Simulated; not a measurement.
Program: an electronic-structure code. Geometries: PBE0-D4/def2-TZVP. ΔE: electronic, gas phase. CCSD(T)/CBS adds triple-zeta CCSD(T) − MP2 to the extrapolated MP2 energy (def2 sets, frozen cores). DFT in def2-TZVPP. B3LYP here is the variant with VWN-RPA as its local correlation; programs differ in this. For Ge outer-core shells are correlated without core-valence functions, which leaves a few kJ/mol of doubt a bond. Scalar relativity is left out up to krypton.

`C[CH]([AlH2])[GeH3]` + `BNC` → `B[N](C)[GeH3]` + `C[CH2][AlH2]`  (ligand exchange at a Ge–C bond)

Is it downhill or uphill in electronic energy at CCSD(T)/CBS, and by how much? (An estimate is asked.)

The calculation gave: Nearly level: ΔE = -1.5 kJ/mol.

What do these levels give: PBE0-D4, PBE, r2SCAN, B3LYP, MP2/def2-TZVPP, MP2/CBS(def2)? (Estimate.)

The calculation gave: PBE0-D4 1.2, PBE 1.5, r2SCAN -1.2, B3LYP -5.5, MP2/def2-TZVPP -5.3, MP2/CBS(def2) -1.4 kJ/mol.

Largest T1 diagnostic among the species: 0.013.

In def2-TZVPP, CCSD(T) changes the Hartree–Fock value by +7.7 kJ/mol (the triples alone add +0.8 kJ/mol) and MP2 changes it by +7.8 kJ/mol.

Wall times of runs on species here: PBE0-D4/def2-TZVP vibrational analysis (3 runs), 28 to 63 s each. They ran on 2 to 4 threads of AMD EPYC 7R13 or Arm Neoverse V2 (where recorded), plus one NVIDIA H100 GPU for one of the runs. Some shared hosts and GPUs; development build.
